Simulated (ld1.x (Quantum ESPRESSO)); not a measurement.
phosphorus TM: all-electron and pseudo phase curves

| Quantity | Value |
| --- | --- |
| Element | P (Z = 15) |
| Generator | ld1.x (Quantum ESPRESSO) 7.5 |
| Type | norm-conserving Troullier–Martins (Kleinman–Bylander form) |
| Functional | PBE |
| Relativity | non-relativistic |
| Frozen core | [He] |
| Valence charge | 13 |
| Reference configuration | 2s2 2p6 3s2 3p3 |
| Partial waves | 2p (bound): rc 0.55 bohr; 2s (bound): rc 0.45 bohr |
| Local potential | the s channel |
| Core correction | a·sin(br)/r model core inside 0.45 bohr |

Occupied shells without a wave of their own: 3p, 3s. They enter only through the test configuration that unscreens the potential, and ld1.x also counts them in the model core charge.

The phase is arctan(r·u′/u) with u = r·R(r), unwrapped; energies in Ry, scanned from -15 to 5 Ry. A pole is an energy at which the radial function vanishes at the test radius. The pseudo phase is shifted by a multiple of π to meet the all-electron one at the reference energy, and phase errors are pseudo minus all-electron; the curves can meet again beyond the range given. Levels narrower than the energy grid can be missing from the lists of poles.

```csv
channel,radius (bohr),reference energy (Ry),"poles, all-electron","poles, pseudo",unbroken range about the reference energy with phases within 0.05 rad,phase error 1 Ry above the reference energy (rad)
s,0.60,-12.72,none,4.88,the whole range,-0.000
p,0.60,-9.15,2.50,2.63,the whole range,+0.000
```

ld1.x takes every shell without a wave as core, so the model core holds the 3p, 3s electrons as well and exchange and correlation see them twice. This cancels in the reference configuration, but the file is broken for other ones, and its errors say nothing about a proper core correction.

Phases in the p channel:

```
E (Ry)  all-electron  pseudo
-15.00         0.479   0.481
-14.52         0.404   0.406
-14.04         0.319   0.321
-13.56         0.225   0.227
-13.08         0.122   0.124
-12.60         0.011   0.012
-12.12        -0.106  -0.105
-11.64        -0.227  -0.226
-11.16        -0.347  -0.347
-10.68        -0.464  -0.464
-10.20        -0.576  -0.575
 -9.72        -0.679  -0.679
 -9.24        -0.773  -0.773
 -8.76        -0.858  -0.858
 -8.28        -0.934  -0.934
 -7.80        -1.002  -1.002
 -7.32        -1.062  -1.062
 -6.84        -1.116  -1.116
 -6.36        -1.164  -1.163
 -5.88        -1.207  -1.206
 -5.40        -1.246  -1.245
 -4.92        -1.280  -1.279
 -4.44        -1.312  -1.311
 -3.96        -1.340  -1.339
 -3.48        -1.366  -1.365
 -3.00        -1.390  -1.389
 -2.52        -1.412  -1.411
 -2.04        -1.433  -1.431
 -1.56        -1.452  -1.450
 -1.08        -1.469  -1.467
 -0.60        -1.486  -1.484
 -0.12        -1.501  -1.499
  0.36        -1.515  -1.513
  0.84        -1.529  -1.526
  1.32        -1.542  -1.539
  1.80        -1.554  -1.551
  2.28        -1.566  -1.563
  2.76        -1.577  -1.574
  3.24        -1.587  -1.584
  3.72        -1.597  -1.594
  4.20        -1.607  -1.604
  4.68        -1.617  -1.613
```

Cost: the calculation behind this took 1.1 s on one thread (processor not recorded).
